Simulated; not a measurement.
Ag3+, 44 electrons, occupied as [Kr] 4d7.75 5d0.25 (fractional occupations, a model configuration).

All-electron calculation, scalar-relativistic Kohn-Sham, PBE, spin-polarised, spherical densities, finite nucleus; open shells are filled with parallel spins first (spin-orbit coupling, left out, can overturn this in heavy ions); Fermi nuclear charge, rms radius 4.5454 fm. Program: a radial shooting solver on a logarithmic mesh with Libxc functionals.

Energy parts (Ry):
| part | energy |
|---|---|
| total | -10626.52019 |
| kinetic | 11039.72925 |
| electron-nucleus | -25554.11352 |
| Hartree | 4183.39115 |
| exchange-correlation | -295.52707 |

Orbitals (lengths in bohr, moments of r in powers of bohr):
orbital  occ.  eigenvalue (Ry)      <r^4>     <r^2>      <r>   <1/r>
1s up       1        -1864.744  4.451e-06  0.001308  0.03111   49.43
1s down     1        -1864.744  4.451e-06  0.001308  0.03111   49.43
2s up       1        -277.2209  0.0007915   0.02146   0.1349   11.23
2s down     1        -277.1861  0.0007914   0.02146   0.1349   11.23
2p up       3        -248.9802  0.0005676   0.01691   0.1177   10.85
2p down     3        -248.9538  0.0005675   0.01691   0.1177   10.85
3s up       1        -53.34054    0.03699    0.1553   0.3685   3.945
3s down     1        -53.32352    0.03695    0.1553   0.3685   3.945
3p up       3        -44.06658    0.03960    0.1569   0.3676   3.758
3p down     3        -44.04699    0.03953    0.1568   0.3675   3.758
3d up       5        -29.44770    0.03800    0.1424   0.3457   3.531
3d down     5        -29.41670    0.03790    0.1423   0.3457   3.531
4s up       1        -10.05674      1.280    0.9266   0.9051   1.523
4s down     1         -9.92047      1.277    0.9248   0.9041   1.526
4p up       3         -7.34430      1.898     1.107   0.9846   1.376
4p down     3         -7.20398      1.902     1.106   0.9840   1.378
4d up       5         -3.42309      5.704     1.795    1.234   1.073
4d down  2.75         -3.28578      5.909     1.819    1.241   1.070
5d up    0.25         -1.11269      381.3     16.09    3.781  0.3408

The highest occupied level is 5d up at -15.139 eV. The spin density at the nucleus is -2.012 e/bohr^3 (1s -0.049, 2s -0.992, 3s 0.362, 4s -1.334). The density falls to 0.001 e/bohr^3 at r = 3.32 bohr. Summed over all electrons, <r^2> = 29.31 bohr^2, which gives a Langevin (diamagnetic) susceptibility term of -23.2 x 10^-6 cm^3/mol.

Cost: the calculation behind this needed 0.28 s on one thread (processor not recorded).
